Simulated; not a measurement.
**Molecular dynamics of CH₆O₃SSi**

The input (input.yaml):

```yaml
crystal:
  periodic: [false, false, false]
  atoms:
    - { symbol: Si, position_ang: [0.5155, 0.5842, -0.2061] }
    - { symbol: S, position_ang: [0.9862, -1.7254, 0.6816] }
    - { symbol: O, position_ang: [-0.6647, 0.3418, -1.211] }
    - { symbol: C, position_ang: [-1.4808, -0.3181, -0.2834] }
    - { symbol: H, position_ang: [-0.7336, -1.2885, 0.3655] }
    - { symbol: O, position_ang: [0.3227, 1.41, 1.1632] }
    - { symbol: O, position_ang: [1.7946, 1.1523, -0.9914] }
    - { symbol: H, position_ang: [1.1062, -2.2577, -0.5239] }
    - { symbol: H, position_ang: [-1.953, 0.3587, 0.4248] }
    - { symbol: H, position_ang: [-2.2662, -0.835, -0.8388] }
    - { symbol: H, position_ang: [-0.1559, 1.0727, 1.9181] }
    - { symbol: H, position_ang: [2.5291, 1.5048, -0.4988] }
magnetization:
  spin_polarized: true
basis:
  gaussian: { orbitals: STO-3G }
hamiltonian:
  xc: pbe0
md:
  timestep: 0.5
  n_steps: 150
  ensemble: nve
  temperature: 1000.0
  initial_velocities: maxwell_boltzmann
  seed: 659874
```

Command:

```bash
$ dft run input.yaml --threads 1 --pin off --max-ram 2048MiB --backend cpu --events-out ev --progress --plain --runs-dir out
```

It starts from a rough guess of a transition structure, not a stationary point.

Output, in part (one step line in 3, the closing report, with atoms numbered from 0):

```
md step     0: t =     0.00 fs  T =  1000.0 K  F+E_penalty+E_count = -25663.66432430 eV  E_kin = 1.292600 eV  conserved = -25662.37172431 eV  (25 SCF iters)
md step     3: t =     1.50 fs  T =  1394.6 K  F+E_penalty+E_count = -25664.17030039 eV  E_kin = 1.802620 eV  conserved = -25662.36768080 eV  (27 SCF iters)
md step     6: t =     3.00 fs  T =  1888.9 K  F+E_penalty+E_count = -25664.82540554 eV  E_kin = 2.441656 eV  conserved = -25662.38374959 eV  (28 SCF iters)
md step     9: t =     4.50 fs  T =  1522.4 K  F+E_penalty+E_count = -25664.33358155 eV  E_kin = 1.967886 eV  conserved = -25662.36569579 eV  (28 SCF iters)
md step    12: t =     6.00 fs  T =  1783.1 K  F+E_penalty+E_count = -25664.67836228 eV  E_kin = 2.304872 eV  conserved = -25662.37349076 eV  (28 SCF iters)
md step    15: t =     7.50 fs  T =  2300.4 K  F+E_penalty+E_count = -25665.35141960 eV  E_kin = 2.973455 eV  conserved = -25662.37796412 eV  (28 SCF iters)
md step    18: t =     9.00 fs  T =  2148.1 K  F+E_penalty+E_count = -25665.15134861 eV  E_kin = 2.776581 eV  conserved = -25662.37476715 eV  (26 SCF iters)
md step    21: t =    10.50 fs  T =  1853.6 K  F+E_penalty+E_count = -25664.75996883 eV  E_kin = 2.395946 eV  conserved = -25662.36402307 eV  (28 SCF iters)
md step    24: t =    12.00 fs  T =  2155.7 K  F+E_penalty+E_count = -25665.15778802 eV  E_kin = 2.786504 eV  conserved = -25662.37128408 eV  (29 SCF iters)
md step    27: t =    13.50 fs  T =  2504.7 K  F+E_penalty+E_count = -25665.61439632 eV  E_kin = 3.237617 eV  conserved = -25662.37677982 eV  (29 SCF iters)
md step    30: t =    15.00 fs  T =  2307.2 K  F+E_penalty+E_count = -25665.35749570 eV  E_kin = 2.982239 eV  conserved = -25662.37525635 eV  (30 SCF iters)
md step    33: t =    16.50 fs  T =  2231.2 K  F+E_penalty+E_count = -25665.25000994 eV  E_kin = 2.884106 eV  conserved = -25662.36590439 eV  (29 SCF iters)
md step    36: t =    18.00 fs  T =  2694.5 K  F+E_penalty+E_count = -25665.86753561 eV  E_kin = 3.482862 eV  conserved = -25662.38467326 eV  (28 SCF iters)
md step    39: t =    19.50 fs  T =  2286.2 K  F+E_penalty+E_count = -25665.32339282 eV  E_kin = 2.955094 eV  conserved = -25662.36829890 eV  (29 SCF iters)
md step    42: t =    21.00 fs  T =  1962.2 K  F+E_penalty+E_count = -25664.90685603 eV  E_kin = 2.536355 eV  conserved = -25662.37050104 eV  (29 SCF iters)
md step    45: t =    22.50 fs  T =  1806.8 K  F+E_penalty+E_count = -25664.70311448 eV  E_kin = 2.335447 eV  conserved = -25662.36766770 eV  (28 SCF iters)
md step    48: t =    24.00 fs  T =  1895.4 K  F+E_penalty+E_count = -25664.82562354 eV  E_kin = 2.450059 eV  conserved = -25662.37556492 eV  (28 SCF iters)
md step    51: t =    25.50 fs  T =  1693.7 K  F+E_penalty+E_count = -25664.56083471 eV  E_kin = 2.189231 eV  conserved = -25662.37160406 eV  (28 SCF iters)
md step    54: t =    27.00 fs  T =  1722.3 K  F+E_penalty+E_count = -25664.59959428 eV  E_kin = 2.226242 eV  conserved = -25662.37335269 eV  (28 SCF iters)
md step    57: t =    28.50 fs  T =  2036.7 K  F+E_penalty+E_count = -25665.00667991 eV  E_kin = 2.632664 eV  conserved = -25662.37401615 eV  (28 SCF iters)
md step    60: t =    30.00 fs  T =  2163.9 K  F+E_penalty+E_count = -25665.17181991 eV  E_kin = 2.797052 eV  conserved = -25662.37476830 eV  (27 SCF iters)
md step    63: t =    31.50 fs  T =  2059.1 K  F+E_penalty+E_count = -25665.03138568 eV  E_kin = 2.661555 eV  conserved = -25662.36983029 eV  (27 SCF iters)
md step    66: t =    33.00 fs  T =  2101.7 K  F+E_penalty+E_count = -25665.08530096 eV  E_kin = 2.716638 eV  conserved = -25662.36866294 eV  (27 SCF iters)
md step    69: t =    34.50 fs  T =  2392.3 K  F+E_penalty+E_count = -25665.46925786 eV  E_kin = 3.092247 eV  conserved = -25662.37701053 eV  (26 SCF iters)
md step    72: t =    36.00 fs  T =  2157.7 K  F+E_penalty+E_count = -25665.16804916 eV  E_kin = 2.788980 eV  conserved = -25662.37906888 eV  (26 SCF iters)
md step    75: t =    37.50 fs  T =  1633.2 K  F+E_penalty+E_count = -25664.47675194 eV  E_kin = 2.111065 eV  conserved = -25662.36568690 eV  (27 SCF iters)
md step    78: t =    39.00 fs  T =  1694.3 K  F+E_penalty+E_count = -25664.56630799 eV  E_kin = 2.190095 eV  conserved = -25662.37621252 eV  (28 SCF iters)
md step    81: t =    40.50 fs  T =  1546.7 K  F+E_penalty+E_count = -25664.36972895 eV  E_kin = 1.999273 eV  conserved = -25662.37045619 eV  (27 SCF iters)
md step    84: t =    42.00 fs  T =  1483.5 K  F+E_penalty+E_count = -25664.28656457 eV  E_kin = 1.917517 eV  conserved = -25662.36904731 eV  (27 SCF iters)
md step    87: t =    43.50 fs  T =  1670.3 K  F+E_penalty+E_count = -25664.52869445 eV  E_kin = 2.158987 eV  conserved = -25662.36970743 eV  (26 SCF iters)
md step    90: t =    45.00 fs  T =  1894.0 K  F+E_penalty+E_count = -25664.82682123 eV  E_kin = 2.448206 eV  conserved = -25662.37861555 eV  (26 SCF iters)
md step    93: t =    46.50 fs  T =  1673.0 K  F+E_penalty+E_count = -25664.53312710 eV  E_kin = 2.162462 eV  conserved = -25662.37066462 eV  (26 SCF iters)
md step    96: t =    48.00 fs  T =  1559.8 K  F+E_penalty+E_count = -25664.39123918 eV  E_kin = 2.016171 eV  conserved = -25662.37506817 eV  (27 SCF iters)
md step    99: t =    49.50 fs  T =  1399.9 K  F+E_penalty+E_count = -25664.17951511 eV  E_kin = 1.809567 eV  conserved = -25662.36994791 eV  (26 SCF iters)
md step   102: t =    51.00 fs  T =  1392.9 K  F+E_penalty+E_count = -25664.17243019 eV  E_kin = 1.800400 eV  conserved = -25662.37202983 eV  (27 SCF iters)
md step   105: t =    52.50 fs  T =  1441.6 K  F+E_penalty+E_count = -25664.23662711 eV  E_kin = 1.863369 eV  conserved = -25662.37325793 eV  (27 SCF iters)
md step   108: t =    54.00 fs  T =  1391.0 K  F+E_penalty+E_count = -25664.16595642 eV  E_kin = 1.798047 eV  conserved = -25662.36790905 eV  (27 SCF iters)
md step   111: t =    55.50 fs  T =  1673.7 K  F+E_penalty+E_count = -25664.53728215 eV  E_kin = 2.163446 eV  conserved = -25662.37383581 eV  (27 SCF iters)
md step   114: t =    57.00 fs  T =  1911.5 K  F+E_penalty+E_count = -25664.84616896 eV  E_kin = 2.470814 eV  conserved = -25662.37535521 eV  (27 SCF iters)
md step   117: t =    58.50 fs  T =  1845.1 K  F+E_penalty+E_count = -25664.75752728 eV  E_kin = 2.384957 eV  conserved = -25662.37257033 eV  (27 SCF iters)
md step   120: t =    60.00 fs  T =  1929.3 K  F+E_penalty+E_count = -25664.86121791 eV  E_kin = 2.493807 eV  conserved = -25662.36741134 eV  (28 SCF iters)
md step   123: t =    61.50 fs  T =  2317.1 K  F+E_penalty+E_count = -25665.37707366 eV  E_kin = 2.995083 eV  conserved = -25662.38199098 eV  (27 SCF iters)
md step   126: t =    63.00 fs  T =  1981.5 K  F+E_penalty+E_count = -25664.93208225 eV  E_kin = 2.561324 eV  conserved = -25662.37075836 eV  (27 SCF iters)
md step   129: t =    64.50 fs  T =  1712.4 K  F+E_penalty+E_count = -25664.58172814 eV  E_kin = 2.213500 eV  conserved = -25662.36822799 eV  (29 SCF iters)
md step   132: t =    66.00 fs  T =  1835.8 K  F+E_penalty+E_count = -25664.74752475 eV  E_kin = 2.372984 eV  conserved = -25662.37454099 eV  (28 SCF iters)
md step   135: t =    67.50 fs  T =  1760.2 K  F+E_penalty+E_count = -25664.64870812 eV  E_kin = 2.275255 eV  conserved = -25662.37345287 eV  (29 SCF iters)
md step   138: t =    69.00 fs  T =  1540.2 K  F+E_penalty+E_count = -25664.36241014 eV  E_kin = 1.990887 eV  conserved = -25662.37152323 eV  (28 SCF iters)
md step   141: t =    70.50 fs  T =  1633.9 K  F+E_penalty+E_count = -25664.48058959 eV  E_kin = 2.111964 eV  conserved = -25662.36862536 eV  (28 SCF iters)
md step   144: t =    72.00 fs  T =  2019.1 K  F+E_penalty+E_count = -25664.98988325 eV  E_kin = 2.609880 eV  conserved = -25662.38000346 eV  (28 SCF iters)
md step   147: t =    73.50 fs  T =  1839.2 K  F+E_penalty+E_count = -25664.74762835 eV  E_kin = 2.377405 eV  conserved = -25662.37022323 eV  (29 SCF iters)
md step   150: t =    75.00 fs  T =  1677.7 K  F+E_penalty+E_count = -25664.53850349 eV  E_kin = 2.168659 eV  conserved = -25662.36984404 eV  (28 SCF iters)
Total energy: -25664.53852292 eV, -943.1543946681 hartree
Atom 0 at     0.596340     0.271610     0.182995 Å, force    -2.775890     1.936437    -3.822096 eV/Å
Atom 1 at     1.414978    -1.507204     0.723063 Å, force     0.351334    -2.080934     0.523729 eV/Å
Atom 2 at    -0.885686     0.330442    -0.937191 Å, force     2.427448     0.348851     0.483520 eV/Å
Atom 3 at    -2.231458    -0.001250    -1.270739 Å, force    -1.961593     2.277416     0.234397 eV/Å
Atom 4 at    -2.578105    -1.089984    -1.217612 Å, force     0.523180     0.851266     0.295327 eV/Å
Atom 5 at     0.611230     1.456956     1.354328 Å, force    -0.180801     0.713410     1.696935 eV/Å
Atom 6 at     1.558177     0.881523    -1.165639 Å, force    -2.904904     0.671469    -0.405668 eV/Å
Atom 7 at     0.951080    -2.032719    -0.441112 Å, force     0.257690    -0.242759     0.177086 eV/Å
Atom 8 at    -3.065002     0.701296    -0.577076 Å, force     2.458819    -2.412857    -2.556036 eV/Å
Atom 9 at    -2.315576     0.299365    -2.460540 Å, force    -0.215265    -0.632421     3.340812 eV/Å
Atom 10 at     0.518970     1.178470     2.356720 Å, force     0.025553    -0.319444    -1.925591 eV/Å
Atom 11 at     0.750396     1.225438    -1.822366 Å, force     1.994428    -1.110433     1.957585 eV/Å
Dipole moment:    -0.283898    -0.286873     0.299981 e Å
```

All steps were run. The conserved energy stayed within 1.2 meV per atom of its start (net change 0.16 meV per atom), so the integration is sound. The kinetic energy rose, since the run started high on the potential surface and went downhill. A run of 0.075 ps of so small a system gives no equilibrium averages. The orbitals were unrestricted but ended closed-shell. Limits of this set-up: minimal basis.

The planned step would form S2–H5, Si1–C4 and break Si1–S2, C4–H5. These pairs go: S2–H5 1.80 → 4.46 Å, Si1–C4 2.19 → 3.19 Å, Si1–S2 2.52 → 2.03 Å, C4–H5 1.39 → 1.14 Å. In the last frame they stand as before the step (other bonds may differ from the relaxed reactants and products). It ends as one piece, CH6O3SSi. Pairs count as bonded within 1.25 times the sum of covalent radii (0.12 Å more for H–H).

Last frame:

```xyz
12
Properties=species:S:1:pos:R:3
Si 0.596 0.272 0.183
S 1.415 -1.507 0.723
O -0.886 0.330 -0.937
C -2.232 -0.001 -1.271
H -2.578 -1.090 -1.218
O 0.611 1.457 1.354
O 1.558 0.881 -1.166
H 0.951 -2.033 -0.441
H -3.065 0.701 -0.577
H -2.316 0.299 -2.461
H 0.519 1.179 2.357
H 0.750 1.225 -1.822
```

Run time: 13 min on 1 thread of Arm Neoverse V1, with other jobs on the host, peak memory 0.17 GiB.
